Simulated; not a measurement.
Os+, 75 electrons, occupied as [Xe] 4f14 5d4 6s1 6p2 (not the ground configuration).

Method: Dirac Kohn-Sham, Wu-Cohen GGA, spin-unpolarised, spherical densities, point nucleus; open shells fill j = l - 1/2 first; computed with a radial shooting solver on a logarithmic mesh with Libxc functionals.

Energy parts (hartree):
total: -17279.7431
kinetic: 19621.5273
electron-nucleus: -43263.1437
Hartree: 6700.9195
exchange-correlation: -339.0461

Orbitals (lengths in bohr, moments of r in powers of bohr):
orbital  occ.  eigenvalue (hartree)      <r^2>       <r^4>   <1/r>  small-component weight
1s1/2       2             -2711.358  0.0004333   5.121e-07   90.51                8.26e-02
2s1/2       2             -472.3516   0.006583  0.00007582   22.11                1.88e-02
2p1/2       2             -452.2556   0.004684  0.00004543   22.06                1.89e-02
2p3/2       4             -395.9727   0.005880  0.00006779   18.31                1.69e-02
3s1/2       2             -110.3692    0.04290    0.002784   8.114                6.23e-03
3p1/2       2             -101.3848    0.03926    0.002445   8.027                6.17e-03
3p3/2       4             -89.11164    0.04578    0.003287   7.055                5.61e-03
3d3/2       4             -74.06628    0.03533    0.002210   6.951                5.50e-03
3d5/2       6             -71.40811    0.03711    0.002418   6.724                5.34e-03
4s1/2       2             -23.75786     0.2106     0.06435   3.419                2.08e-03
4p1/2       2             -19.98908     0.2163     0.06968   3.309                1.98e-03
4p3/2       4             -17.10433     0.2506     0.09348   2.970                1.77e-03
4d3/2       4             -10.92249     0.2697      0.1167   2.760                1.57e-03
4d5/2       6             -10.38836     0.2824      0.1279   2.680                1.51e-03
5s1/2       2              -3.94993      1.127       1.851   1.355                4.92e-04
5p1/2       2              -2.77958      1.343       2.718   1.230                4.15e-04
4f5/2       6              -2.56382     0.3750      0.3073   2.259                1.12e-03
4f7/2       8              -2.46060     0.3863      0.3274   2.227                1.10e-03
5p3/2       4              -2.31916      1.589       3.824   1.112                3.56e-04
5d3/2       4              -0.76953      3.004       15.82  0.8124                1.96e-04
5d5/2       0              -0.72305      3.203       18.04  0.7854                1.85e-04
6s1/2       1              -0.61009      7.557       85.10  0.4925                7.94e-05
6p1/2       2              -0.37969      11.07       188.8  0.4042                5.37e-05
6p3/2       0              -0.33220      13.09       263.0  0.3696                4.59e-05
7s1/2       0              -0.14986      44.83        2885  0.1999                1.60e-05

The highest occupied level is 6p1/2 at -10.332 eV. The configuration is held as typed, so some empty levels lie below it. Summed over all electrons, <r^2> = 63.75 bohr^2, which gives a Langevin (diamagnetic) susceptibility term of -50.5 x 10^-6 cm^3/mol. The density falls to 0.001 e/bohr^3 at r = 4.64 bohr.

Time and hardware: the calculation behind this needed 0.19 s on one thread of AMD EPYC 7R43. The host was shared with other jobs.
